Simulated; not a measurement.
Input file:

```yaml
crystal:
  periodic: [false, false, false]
  atoms:
    - { symbol: Sn, position_ang: [0.0, 0.0, 0.0] }
    - { symbol: Cl, position_ang: [0.0, 0.0, 2.76] }
    - { symbol: H, position_ang: [1.6408, 0.0, -0.5794] }
    - { symbol: H, position_ang: [-0.8195, 1.4198, -0.5794] }
    - { symbol: H, position_ang: [-0.8195, -1.4198, -0.5794] }
    - { symbol: "N", position_ang: [-2.2776, 0.0, 0.7568] }
    - { symbol: H, position_ang: [-2.9976, -0.6071, 0.2705] }
    - { symbol: H, position_ang: [-2.5634, 0.6071, 1.5773] }
    - { symbol: H, position_ang: [-1.5625, 0.0, 1.9842] }
basis:
  gaussian: { orbitals: def2-SVP }
hamiltonian:
  xc: b3lyp
  dispersion: d4
relax:
  f_tol: 0.15
  max_steps: 25
  restrain:
    - { distance: [0, 5], at: 2.1, k: 30.0 }
    - { distance: [8, 1], at: 1.37, k: 30.0 }
    - { distance: [0, 1], at: 3.61, k: 30.0 }
    - { distance: [8, 5], at: 2.26, k: 30.0 }
```

Command:

```bash
$ dft run input.yaml --threads 2 --pin off --max-ram 3072MiB --backend cpu --events-out ev --progress --plain --runs-dir out
```

Hardware: 2 threads of Arm Neoverse V2 (shared host).

Problem. Roughly how long does this run take, and how much memory?

Solution. 50 s, with a peak of 0.19 GiB, for 23 ionic steps.
